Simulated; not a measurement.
The same path of CH3NOSSi (8 atoms, charge 0, multiplicity 1) was run twice with different band settings. Lost on the way: Si4–H8. Made: N3–H8.

Method: UKS BLYP-D4/STO-3G.

Relaxed end points:

```xyz
8
Properties=species:S:1:pos:R:3
S -0.625 2.250 0.983
C -0.175 0.659 0.290
N -0.492 0.155 -0.950
Si 0.489 -1.318 -0.341
O 0.624 -0.235 1.112
H -1.309 2.608 -0.158
H 1.789 -1.608 -0.945
H -0.209 -2.568 -0.045
```

```xyz
8
Properties=species:S:1:pos:R:3
S -0.663 2.040 0.751
C 0.077 0.440 0.359
N -0.361 -0.565 -0.493
Si 0.945 -1.769 0.253
O 1.220 -0.004 0.960
H -1.675 1.864 -0.168
H 1.912 -1.512 -0.872
H -1.363 -0.551 -0.846
```

Common settings: movable images 5; climbing image yes; spring 5.0 eV/Å²; optimiser quadratic models (default); start path through a guess of the saddle point; force threshold 0.05 eV/Å; end points relaxed.

| run | iteration limit |
| --- | --- |
| 1 | 60 |
| 2 | 10 |

(1) What does each run give, and how far can it be trusted?

Answers

(1) Run 1: converged after 10 iterations, highest image 2.550 eV above the first end. Neighbouring images differ by up to 1.5 eV, so the band resolves the path poorly. A vibrational analysis at the climbing image gives one clearly imaginary mode, 1281i cm⁻¹: a first-order saddle point.
Run 2: converged after 10 iterations, highest image 2.550 eV above the first end. Neighbouring images differ by up to 1.5 eV, so the band resolves the path poorly. Another band between the same ends (5 images) ends at a top of the same energy, where a vibrational analysis finds 1 clearly imaginary mode.
The orbitals were unrestricted but ended closed-shell. Limits of this set-up: minimal basis.

Wall time of the runs: BLYP-D4/STO-3G relaxation (2 runs, 8 atoms), 32 to 41 s each; BLYP-D4/STO-3G vibrational analysis, 86 s; BLYP-D4/STO-3G path search (2 runs, 8 atoms), 2.5 to 2.6 min each. They ran on one thread of Arm Neoverse V1. Launch command: `dft run input.yaml --threads 1 --pin off --max-ram 2048MiB --backend cpu --events-out ev --progress --plain --runs-dir out`. Each time covers all that its run computed. The hosts were shared, so the times are rough. The program was a development build.
